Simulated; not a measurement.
Question: Np3+, 90 electrons, occupied as [Hg] 5f4 6p5.5 7p0.5 (fractional occupations, a model configuration). Method: Dirac Kohn-Sham, BLYP, spin-unpolarised, spherical densities, point nucleus; open shells fill j = l - 1/2 first; computed with a radial shooting solver on a logarithmic mesh with Libxc functionals. Some entries of the table are withheld. Estimate them.

orbital  occ.  eigenvalue (eV)  <1/r> (bohr^-1)  r(max) (bohr)
1s1/2       2        -118973.9            125.6       0.007950
2s1/2       2        -22330.97            31.79        0.04771
2p1/2       2        -21535.43            31.66        0.03396
2p3/2       4        -17492.26            23.08        0.04303
3s1/2       2        -5675.715            11.54         0.1348
3p1/2       2        -5315.408            11.43            (1)
3p3/2       4        -4381.096            9.158            (2)
3d3/2       4        -3815.417            9.062         0.1096
3d5/2       6        -3627.126            8.610         0.1144
4s1/2       2        -1474.541            4.946         0.2998
4p1/2       2        -1311.955            4.829         0.2957
4p3/2       4        -1067.012            4.049         0.3305
4d3/2       4        -809.5639            3.870         0.3181
4d5/2       6        -764.7048            3.711         0.3281
4f5/2       6        -426.1587            3.449         0.2783
4f7/2       8        -414.3597            3.389         0.2827
5s1/2       2        -349.2164            2.201         0.6213
5p1/2       2        -285.6554            2.087         0.6388
5p3/2       4        -226.8584            1.797         0.7109
5d3/2       4        -134.1406            1.574            (3)
5d5/2       6        -125.4083            1.514            (4)
6s1/2       2         -74.5379           0.9337          1.317
6p1/2       2         -55.8383           0.8318          1.433
6p3/2     3.5         -45.7974           0.7160          1.621
5f5/2       4         -29.2804           0.9974          1.009
5f7/2       0         -28.2673           0.9733          1.029
6d3/2       0              (5)           0.5186          2.101
6d5/2       0              (6)           0.4995          2.179
7s1/2       0         -23.4231           0.3981          2.986
7p1/2     0.5         -18.6966              (7)          3.409
7p3/2       0         -16.7709              (8)          3.794
6f5/2       0         -10.0327           0.2603          4.344
6f7/2       0          -9.9604           0.2590          4.395

Answer: 
(1) 3p1/2 r(max) (bohr): 0.1247
(2) 3p3/2 r(max) (bohr): 0.1427
(3) 5d3/2 r(max) (bohr): 0.7666
(4) 5d5/2 r(max) (bohr): 0.7902
(5) 6d3/2 eigenvalue (eV): -24.4072
(6) 6d5/2 eigenvalue (eV): -23.5127
(7) 7p1/2 <1/r> (bohr^-1): 0.3475
(8) 7p3/2 <1/r> (bohr^-1): 0.3146

The run behind this needed 0.33 s on one thread (processor not recorded).
